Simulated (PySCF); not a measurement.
Compound: C8H11 (doublet state).
Structure used (GFN2-xTB), in Å, numbered top down from 1:
```xyz
19
C8H11 angstrom
C      2.7274   -0.3540   -0.3626
C      1.7364    0.1538    0.6762
C      0.3114    0.0570    0.2084
C     -0.0899   -0.4587   -0.9149
C     -1.4327   -0.6204   -1.4713
C     -2.4444   -0.0422   -0.5087
C     -2.1195    0.5018    0.6499
C     -0.7266    0.6309    1.1769
H      2.5244   -1.3956   -0.5984
H      3.7464   -0.2700    0.0086
H      2.6400    0.2253   -1.2783
H      1.8451   -0.4236    1.6006
H      1.9595    1.1977    0.9202
H     -1.6570   -1.6805   -1.6409
H     -1.5209   -0.1133   -2.4395
H     -3.4760   -0.0991   -0.8294
H     -2.8933    0.9000    1.2957
H     -0.6429    0.1125    2.1396
H     -0.4971    1.6875    1.3606
```

The hyperfine couplings belong to this conformer and change with its torsions.

Identity: `C1=CC[C]=C(C1)CC` [radical].

The calculation used PySCF 2.14.0, UKS B3LYP, pcH-1 on C H, non-relativistic, mean-field spin-orbit, GIAO. One conformer (not necessarily the lowest) at the GFN2-xTB geometry, without solvent, vibrations or thermal averaging. A GFN2-xTB geometry isn't a minimum of the functional, and hyperfine couplings can be far from their values at a DFT geometry. Stability of the SCF solution: not tested.

(1) What is the g tensor, term by term?

(2) At 34.049 GHz, how far is the centre of the isotropic spectrum from where a free electron (g = 2.002319) resonates?

(3) What are the electron Larmor frequencies g μB B/h along the three axes at 330 mT?

(4) What effective moment and Curie constant follow for a powder?

(5) In a frozen sample, at which fields do the three g values resonate at 9.5, 34, 94 and 263 GHz (hyperfine left aside), and which band first spreads them over more than twice a line width of 0.5 mT?

## Answers

(1) 
| Δg (ppm) | 1 | 2 | 3 |
| --- | --- | --- | --- |
| relativistic mass correction | -164 | -164 | -164 |
| gauge correction | 34 | 7 | 14 |
| orbital Zeeman/spin–orbit | -553 | -47 | 1101 |
| total | -683 | -204 | 951 |

So g = 2.00164, 2.00212, 2.00327 and g_iso = 2.00234; the tensor is rhombic: the two nearest values differ by 29 % of g3 − g1. Axes: g2 points within 1° of the C3–C8 bond.

(2) B = hν/(g μB) with μB/h = 13.99624 MHz/mT gives 1214.95 mT for the free electron and 1214.94 mT at g_iso, 0.01 mT lower.

(3) 9.2451, 9.2473, 9.2526 GHz for g1, g2 and g3, a range of 7.6 MHz.

(4) With the mean of g² = 4.0094 and S(S+1) = 0.75: μ_eff = √(⟨g²⟩S(S+1)) = 1.734 μB and χT = 0.12505·⟨g²⟩·S(S+1) = 0.376 cm³ K/mol (cgs; spin-Hamiltonian part alone).

(5) 
```csv
band,GHz,B(g3) mT,B(g2) mT,B(g1) mT,spread mT
X,9.5,338.82,339.02,339.10,0.28
Q,34.0,1212.63,1213.33,1213.62,0.99
W,94.0,3352.56,3354.50,3355.30,2.74
J,263.0,9380.04,9385.45,9387.70,7.66
```

The spread grows in proportion to the frequency. W band is the first where it exceeds 1.0 mT.

Largest spin populations (Mulliken): C4 (+1.00), C3 (-0.15) and C8 (+0.08). No atom but C4 exceeds +0.15. The positive populations add up to 1.21 and the negative ones to -0.21, together 2S = 1.

The HOMO–LUMO gaps are 6.30 eV among the α and 4.51 eV among the β orbitals.

The run took 95 s of wall time on one thread of an Arm Neoverse V2, on a shared host.
